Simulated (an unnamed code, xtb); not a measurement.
# Relative energy of two structures of C2H4GaNaO

Structure a is a singlet given by its coordinates and structure b is a singlet given by its coordinates. Both are isolated molecules in the gas phase, relaxed with PBE0-D3(BJ)/def2-SVP.

a (Å):

```xyz
9

C     0.2717   -0.6096   -0.2798
C     0.3179   -1.5498    0.6928
Ga   -1.3087   -2.9174    1.1479
Na    0.7640   -3.0692   -1.2248
O    -0.9513   -3.9712   -0.4873
H    -0.4660   -0.6634   -1.1010
H     0.8862    0.3040   -0.2955
H     1.0475   -1.3242    1.4917
H    -1.6143   -4.6602   -0.5850
```

Close contacts (Å): C1–C2 1.35, C1–Na4 2.68, C2–Ga3 2.17, C2–Na4 2.49, Ga3–Na4 3.15, Ga3–O5 1.98, Na4–O5 2.07, C1–H6 1.11, C1–H7 1.10, C2–H8 1.11, O5–H9 0.96.

b (Å):

```tsv
atom	x (Å)	y (Å)	z (Å)
C	0.6957	-0.9407	-0.4198
C	-0.5840	-0.7923	-0.0481
Ga	-2.0617	-0.6143	-1.4038
Na	-4.6880	-0.3058	-2.1178
O	-3.6541	-0.4341	-0.2847
H	0.9851	-0.9706	-1.4795
H	1.5261	-1.0408	0.2932
H	-0.7847	-0.7729	1.0368
H	-3.5322	-0.4527	0.6712
```

Close contacts (Å): C1–C2 1.34, C2–Ga3 2.01, Ga3–Na4 2.74, Ga3–O5 1.95, Na4–O5 2.11, C1–H6 1.10, C1–H7 1.10, C2–H8 1.10, O5–H9 0.96.

**Question.** Which of the two would you expect CCSD(T)/def2-SVP + ΔMP2/def2-TZVPP electronic energies to favour?

**Answer.** Structure a; the calculation gives E(b) − E(a) = +16.2 kJ/mol.

The same difference at several levels:

| level | geometry | E(b) − E(a) (kJ/mol) | departure from the last row (kJ/mol) | job, with rough time for the two |
| --- | --- | --- | --- | --- |
| GFN2-xTB | GFN2-xTB | +3.5 | −12.7 | optimisation |
| HF/STO-3G | GFN2-xTB | +14.2 | −2.1 | single point, 1.2 s |
| r2SCAN-D4/def2-SVP | GFN2-xTB | +3.7 | −12.6 | single point, 2.3 s |
| PBE0-D3(BJ)/def2-SVP | PBE0-D3(BJ)/def2-SVP | +18.8 | +2.6 | optimisation, 52 s |
| HF/def2-SVP | PBE0-D3(BJ)/def2-SVP | +13.1 | −3.1 | part of the CCSD(T) run |
| MP2/def2-SVP | PBE0-D3(BJ)/def2-SVP | +15.6 | −0.6 | part of the CCSD(T) run |
| CCSD(T)/def2-SVP | PBE0-D3(BJ)/def2-SVP | +18.9 | +2.7 | single point |
| CCSD(T)/def2-SVP + ΔMP2/def2-TZVPP | PBE0-D3(BJ)/def2-SVP | +16.2 |  | single point, 21 s |

The levels shown agree on the order. The largest departure from CCSD(T)/def2-SVP + ΔMP2/def2-TZVPP is that of GFN2-xTB, 12.7 kJ/mol. The last row adds to CCSD(T) the change of the MP2 difference between the two basis sets, here −2.7 kJ/mol.

With harmonic frequencies from PBE0-D3(BJ)/def2-SVP (ideal gas, rigid rotor, one conformer each, 600 K, 1 atm): on the last row, ΔE + ΔZPE = +16.4 kJ/mol. A mode under 50 cm⁻¹ makes harmonic enthalpies and free energies unreliable, so none is given.

The correlated steps freeze 13 core orbitals; the filled d shell of Ga is correlated; the last core shell of Na is correlated, in a basis made for valence electrons. Run with the unnamed code, xtb 6.7.1; the last row on 2 threads of AMD EPYC 9R45 96-Core Processor (Zen 5) on a shared host.
